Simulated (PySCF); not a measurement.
Isomers of C7H5P.

All values: PBE0/pcSseg-1 (PySCF) at GFN2-xTB geometries, gas phase, one conformer each.

(1) Rank by HOMO energy, highest first.
A. `C#CC1=CC=PC=C1`
B. `P#Cc1ccccc1`
C. `C#Cc1cccpc1`

(2) Rank by dipole moment, highest first.
A. `P#Cc1ccccc1`
B. `C#Cc1ccpcc1`
C. `C#Cc1cccpc1`

## Answers

(1) B (-6.79 eV), A (-6.92 eV), C (-7.16 eV).

(2) A (1.94 D), C (1.43 D), B (1.16 D).

All values together:

```csv
SMILES,μ (D),HOMO (eV),LUMO (eV),lowest IAO charge (e),highest IAO charge (e),lowest Hirshfeld charge (e),highest Hirshfeld charge (e)
C#Cc1cccpc1,1.43,-7.16,-1.76,-0.375 (C),+0.386 (P),-0.103 (C),+0.099 (P)
P#Cc1ccccc1,1.94,-6.79,-1.98,-0.294 (C),+0.210 (P),-0.094 (C),+0.055 (H)
C#Cc1ccccp1,1.82,-6.95,-1.92,-0.377 (C),+0.397 (P),-0.104 (C),+0.110 (P)
C#Cc1ccpcc1,1.16,-6.92,-2.03,-0.374 (C),+0.380 (P),-0.103 (C),+0.098 (P)
```

Run times: 4 timed runs behind this (PBE0/pcSseg-1 NMR shielding; inputs of 13 atoms) needed 17 to 31 s of wall time each, on one thread of various Arm Neoverse and Intel Xeon processors. The hosts were shared with other jobs, which can slow a run.
